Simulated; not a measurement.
The numbers below are computed, except where a source is named.
Correlation energies from several functionals, in hartree. Species: Bi [Hg] 6p3; Ge3+ [Ar] 3d10 4s1; Be3+ 1s1. Level of theory: non-relativistic Kohn-Sham, PBE, spin-polarised, spherical densities, point nucleus (a radial shooting solver on a logarithmic mesh with Libxc functionals). Every spin shell is full or empty, so the densities are truly spherical. Functionals are evaluated on that one density, not self-consistently.

functional	Bi	Ge3+	Be3+
PW92	-8.6277	-2.7115	-0.037695
Chachiyo	-8.5332	-2.6722	-0.037297
PBE	-5.0916	-1.4261	-0.0061850
PBEsol	-5.6973	-1.6314	-0.0086474
LYP	-4.4765	-1.4364	0
P86	-5.7220	-1.6166	0.0048205
PW91	-5.4605	-1.5522	-0.0080322
AM05	-8.1365	-2.5032	-0.032907
OP (B88)	-4.3855	-1.3925	0
TPSS	-5.0872	-1.4277	0
revTPSS	-5.1309	-1.4472	0
B95	-6.3091	-1.7253	0

Cost: 3 timed runs behind this needed 0.06 to 0.35 s of wall time each, on one thread (processor not recorded).
